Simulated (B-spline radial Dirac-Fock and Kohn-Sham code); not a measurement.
## Scattering functions of Md⁷⁸⁺

System: the Md⁷⁸⁺ ion, configuration [Ar] 3d5.

The computed values come from a radial finite-basis atomic code: Dirac-Fock orbitals of the configuration average with a finite nucleus. f₀ is the Fourier transform of the spherical electron density, S the Waller-Hartree incoherent function, and s = sin θ/λ. The electron scattering factor follows from the Mott-Bethe formula f_e = 0.023934 Å⁻¹·(Z − f₀)/s².

```
s (Å⁻¹)      f₀       S  f_e (Å)
      0  23.000   0.000        –
   0.05  22.995   0.004  746.784
    0.1  22.982   0.017  186.729
   0.15  22.959   0.039   83.015
    0.2  22.928   0.069   46.715
   0.25  22.887   0.107   29.913
    0.3  22.837   0.154   20.786
   0.35  22.779   0.209   15.283
    0.4  22.712   0.272   11.711
   0.45  22.637   0.343    9.262
    0.5  22.553   0.422    7.510
    0.6  22.360   0.603    5.228
    0.7  22.135   0.812    3.852
    0.8  21.880   1.049    2.959
    0.9  21.595   1.310    2.346
      1  21.284   1.594    1.908
    1.1  20.947   1.898    1.583
    1.2  20.588   2.220    1.337
    1.4  19.808   2.910    0.991
    1.6  18.963   3.644    0.767
    1.8  18.070   4.404    0.613
      2  17.148   5.175    0.502
    2.5  14.825   7.067    0.330
      3  12.648   8.810    0.235
    3.5  10.761  10.346    0.176
      4   9.223  11.672    0.137
      5   7.134  13.781    0.090
      6   5.965  15.355    0.063
```

f₀ starts at the number of electrons, 23, and has fallen to half at s ≈ 3.30 Å⁻¹. The sum of ⟨r²⟩ over the electrons is 0.2462 bohr². For an ion f_e diverges as s goes to zero, because of the net charge.
